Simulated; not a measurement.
The numbers below are computed, except where a source is named.
Orbital eigenvalues (eV) of neutral curium, [Rn] 5f7 6d1 7s2, at several levels of relativity; Dirac values are averaged over j with weights 2j + 1. Spin-unpolarised spherical Kohn-Sham, PBE, point nucleus unless stated (finite: rms radius 5.8153 fm), a radial shooting solver on a logarithmic mesh with Libxc functionals. A level marked "c x" has the speed of light scaled by that factor and shares open shells by 2j + 1; other Dirac levels either fill j = l - 1/2 first or share by 2j + 1.

4p: non-rel. -1128.6; scalar-rel. -1240.3; Dirac, low j first -1262.3; Dirac, 2j+1 shares, finite nucleus -1263.3; change of magnitude, last against first (%) +11.93
4d: non-rel. -870.72; scalar-rel. -862.23; Dirac, low j first -857.67; Dirac, 2j+1 shares, finite nucleus -858.76; change of magnitude, last against first (%) -1.37
4f: non-rel. -511.71; scalar-rel. -470.31; Dirac, low j first -466.74; Dirac, 2j+1 shares, finite nucleus -467.79; change of magnitude, last against first (%) -8.58
5s: non-rel. -278.45; scalar-rel. -374.32; Dirac, low j first -371.53; Dirac, 2j+1 shares, finite nucleus -371.53; change of magnitude, last against first (%) +33.43
5p: non-rel. -223.49; scalar-rel. -247.49; Dirac, low j first -252.59; Dirac, 2j+1 shares, finite nucleus -253.41; change of magnitude, last against first (%) +13.39
5d: non-rel. -126.60; scalar-rel. -121.04; Dirac, low j first -119.67; Dirac, 2j+1 shares, finite nucleus -120.44; change of magnitude, last against first (%) -4.87
6s: non-rel. -39.549; scalar-rel. -56.052; Dirac, low j first -55.288; Dirac, 2j+1 shares, finite nucleus -55.558; change of magnitude, last against first (%) +40.48
6p: non-rel. -24.277; scalar-rel. -25.950; Dirac, low j first -26.772; Dirac, 2j+1 shares, finite nucleus -27.115; change of magnitude, last against first (%) +11.69
5f: non-rel. -14.846; scalar-rel. -6.7996; Dirac, low j first -6.1053; Dirac, 2j+1 shares, finite nucleus -6.6437; change of magnitude, last against first (%) -55.25
6d: non-rel. -3.6597; scalar-rel. -2.0068; Dirac, low j first -1.8992; Dirac, 2j+1 shares, finite nucleus -2.0428; change of magnitude, last against first (%) -44.18
7s: non-rel. -3.5601; scalar-rel. -4.5268; Dirac, low j first -4.4468; Dirac, 2j+1 shares, finite nucleus -4.5258; change of magnitude, last against first (%) +27.13
7p (empty): non-rel. -1.4320; scalar-rel. -1.1124; Dirac, low j first -1.1499; Dirac, 2j+1 shares, finite nucleus -1.1968; change of magnitude, last against first (%) -16.42

Time and hardware: 4 timed runs behind this needed 0.18 to 0.28 s of wall time each, on one thread (processor not recorded).
